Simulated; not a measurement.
The numbers below are computed, except where a source is named.
The berkelium ion Bk89+, configuration [He] 2s2 2p4. Level of theory: scalar-relativistic Kohn-Sham, exchange-only LDA, spin-polarised, spherical densities, point nucleus; open shells are filled with parallel spins first (spin-orbit coupling, left out, can overturn this in heavy ions) (a radial shooting solver on a logarithmic mesh with Libxc functionals).

Normalised radial functions P(r) = r R(r), r in bohr:

r	1s up	1s down
0.0006217	2.6080	2.6088
0.0008225	3.1172	3.1181
0.001088	3.7024	3.7035
0.00144	4.3613	4.3626
0.00189	5.0602	5.0617
0.002501	5.8136	5.8152
0.003309	6.5535	6.5552
0.004378	7.2041	7.2058
0.005793	7.6604	7.6620
0.007604	7.7973	7.7987
0.01006	7.5013	7.5021
0.01331	6.6874	6.6873
0.01761	5.3909	5.3900
0.0233	3.8046	3.8031
0.03083	2.2522	2.2509
0.04047	1.0842	1.0833
0.05355	0.3781	0.3777
0.07085	0.0882	0.0881
0.09375	0.0121	0.0121
0.124	0.0008	0.0008
0.1628	0.0000	0.0000

1s up: eigenvalue -143028 eV, 0 radial nodes, <r> = 0.0126 bohr, 90 % of the charge inside 0.0234 bohr. 1s down: eigenvalue -142977 eV, 0 radial nodes, <r> = 0.0126 bohr, 90 % of the charge inside 0.0234 bohr.

Cost: the run behind this took 0.08 s (wall time) on one thread (processor not recorded).
